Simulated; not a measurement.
Results of a calculation; reference values are marked as such.
Xe V, 50 electrons, occupied as [Kr] 4d8 5s2 5p4 (not the ground configuration). Level of theory: scalar-relativistic Kohn-Sham, HCTH/407, spin-polarised, spherical densities, point nucleus; open shells are filled with parallel spins first (spin-orbit coupling, left out, can overturn this in heavy ions) (a radial shooting solver on a logarithmic mesh with Libxc functionals).

Local quantities along the radius. ELF = 1/(1 + alpha^2) is the electron localisation function; alpha = (tau - tau_W)/tau_unif compares the Pauli kinetic energy density with that of the uniform gas (summed over spins). tau is taken from the large components.

```
   r/bohr * ELF (the largest magnitude, 0.999, reaches the edge; | marks zero)
 0.001865 |                                                      *
 0.002136 |                                                      *
 0.002467 |                                                      *
 0.002827 |                                                      *
 0.003239 |                                                      *
  0.00374 |                                                      *
 0.004285 |                                                      *
 0.004909 |                                                      *
  0.00567 |                                                      *
 0.006496 |                                                      *
 0.007442 |                                                      *
 0.008595 |                                                      *
 0.009847 |                                                      *
  0.01137 |                                                     *
  0.01303 |                                                     *
  0.01493 |                                                    *
  0.01724 |                                                   *
  0.01975 |                                                *
  0.02263 |                                           *
  0.02613 |                                  *
  0.02994 |                         *
   0.0343 |                   *
  0.03961 |                 *
  0.04538 |                  *
  0.05241 |                        *
  0.06005 |                               *
  0.06879 |                                     *
  0.07945 |                                        *
  0.09102 |                                        *
   0.1043 |                                   *
   0.1204 |                          *
    0.138 |                  *
   0.1594 |                 *
   0.1826 |                       *
   0.2092 |                                *
   0.2416 |                                       *
   0.2768 |                                         *
   0.3171 |                                      *
   0.3662 |                         *
   0.4195 |            *
   0.4806 |           *
   0.5551 |                       *
    0.636 |                                     *
   0.7345 |                                         *
   0.8415 |                                     *
    0.964 |                           *
    1.113 |                *
    1.276 |              *
    1.461 |                      *
    1.688 |                                    *
    1.934 |                                          *
    2.215 |                                          *
    2.558 |                                    *
    2.931 |                       *
    3.385 |        *
    3.878 | *
    4.443 *
    5.131 *
```

On this mesh the ELF has minima near r = 0.040, 0.16, 0.48, 1.3 bohr, which separate the shells, and maxima near 0.079 (0.75), 0.28 (0.76), 0.73 (0.76), 1.9 (0.79).

Self-consistent cycle (total energy in hartree, residual of the potential): 1: -7436.097153, 1e+01; 2: -7441.319032, 6e+00; 3: -7443.239936, 3e-01; 4: -7443.243734, 2e-01; 5: -7443.245369, 3e-02; 6: -7443.246013, 3e-03; 7: -7443.246041, 2e-04; 8: -7443.246044, 4e-05; 9: -7443.246044, 5e-06; 10: -7443.246044, 2e-06; 11: -7443.246044, 5e-07; 12: -7443.246044, 5e-08; 13: -7443.246044, 3e-08; 14: -7443.246044, 3e-09.

Run time: the calculation behind this took 0.37 s (wall time) on one thread (processor not recorded).
